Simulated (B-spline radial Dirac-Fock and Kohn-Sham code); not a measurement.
## Photoemission from Pa⁵⁺ at Ga Kα (9251.7 eV), detector at θ = 60°, φ = 180°

System: Pa⁵⁺ in the configuration [Xe] 4f14 5d10 6s2 6p6. Model: Dirac-Hartree-Slater photoionisation with a Latter tail; cross sections with all multipoles, angular parameters from the dipole term and its interference with E2. Program: a radial finite-basis atomic code. Thresholds are orbital energies of the model. For linearly polarised light dσ/dΩ = σ/(4π) [1 + β P₂(cos θ) + (δ + γ cos²θ) sin θ cos φ], with θ from the polarisation vector and φ the angle between the beam and the projection of the electron momentum on the plane normal to the polarisation. The dipole factor is 1 + βP₂ and the non-dipole term is the rest of the bracket. Open shells are filled statistically over j.

Input file task.json (cfg lists n, l and occupation; rrms is the nuclear radius in fm):

```json
{"items": [{
  "Z": 91,
  "q": 5,
  "cfg": [[1, 0, 2], [2, 0, 2], [2, 1, 6], [3, 0, 2], [3, 1, 6], [3, 2, 10], [4, 0, 2], [4, 1, 6], [4, 2, 10], [4, 3, 14], [5, 0, 2], [5, 1, 6], [5, 2, 10], [6, 0, 2], [6, 1, 6]],
  "A": 231,
  "rrms": 5.6995,
  "do": "xps",
  "hv": [60, 71.0, 76.7, 80, 107.0, 150, 168.0, 204.0, 269.0, 385.0, 508.0, 1080.0, 1220.0, 1710.0, 1750.0, 2670.0, 2810.0, 2984.4, 3300.0, 3680.0, 4080.0, 5414.7, 7310.0, 7650.0, 8047.8, 9251.7, 10400.0, 10700.0, 12000]
}]}
```

Run with: `python xray2_run.py task.json out`

| subshell | threshold (eV) | σ (kb) | β | γ | δ | dipole factor | non-dipole term | dσ/dΩ (kb/sr) |
| --- | --- | --- | --- | --- | --- | --- | --- | --- |
| 3s | 5396.1 | 5.82 | 1.82 | 0.43 | -0.006 | 0.772 | -0.088 | 0.317 |
| 3p1/2 | 5063.3 | 8.61 | 1.57 | 0.01 | -0.002 | 0.804 | -0.001 | 0.550 |
| 3p3/2 | 4219.7 | 16.5 | 1.66 | -0.02 | 0.026 | 0.793 | -0.018 | 1.02 |
| 3d3/2 | 3676.4 | 13.1 | 1.32 | 0.75 | 0.136 | 0.835 | -0.280 | 0.579 |
| 3d5/2 | 3503.3 | 16.8 | 1.23 | 0.87 | 0.137 | 0.846 | -0.307 | 0.719 |
| 4s | 1422.6 | 1.82 | 1.85 | -0.04 | -0.006 | 0.769 | +0.014 | 0.113 |
| 4p1/2 | 1270.7 | 2.33 | 1.67 | 0.14 | -0.008 | 0.792 | -0.022 | 0.143 |
| 4p3/2 | 1050.5 | 4.19 | 1.76 | 0.20 | 0.024 | 0.780 | -0.065 | 0.238 |
| 4d3/2 | 803.7 | 2.77 | 1.39 | 1.05 | 0.112 | 0.827 | -0.323 | 0.111 |
| 4d5/2 | 762.8 | 3.54 | 1.23 | 1.10 | 0.124 | 0.846 | -0.346 | 0.141 |
| 4f5/2 | 437.3 | 0.517 | 0.85 | 1.52 | 0.351 | 0.894 | -0.634 | 0.0107 |
| 4f7/2 | 426.6 | 0.622 | 0.81 | 1.52 | 0.364 | 0.899 | -0.645 | 0.0126 |
| 5s | 364.5 | 0.481 | 1.85 | -0.09 | -0.007 | 0.769 | +0.026 | 0.0304 |
| 5p1/2 | 305.0 | 0.564 | 1.68 | 0.19 | -0.009 | 0.790 | -0.033 | 0.0340 |
| 5p3/2 | 252.5 | 0.988 | 1.78 | 0.26 | 0.023 | 0.778 | -0.077 | 0.0551 |
| 5d3/2 | 163.9 | 0.534 | 1.39 | 1.10 | 0.107 | 0.826 | -0.330 | 0.0211 |
| 5d5/2 | 155.9 | 0.678 | 1.23 | 1.14 | 0.122 | 0.847 | -0.353 | 0.0267 |
| 6s | 102.6 | 0.110 | 1.85 | -0.10 | -0.007 | 0.769 | +0.028 | 0.00699 |
| 6p1/2 | 83.76 | 0.116 | 1.68 | 0.20 | -0.009 | 0.790 | -0.035 | 0.00699 |
| 6p3/2 | 73.04 | 0.201 | 1.78 | 0.28 | 0.023 | 0.777 | -0.080 | 0.0111 |

Values without a named source are computed, but for edge energies of neutral atoms, which are taken from tables.
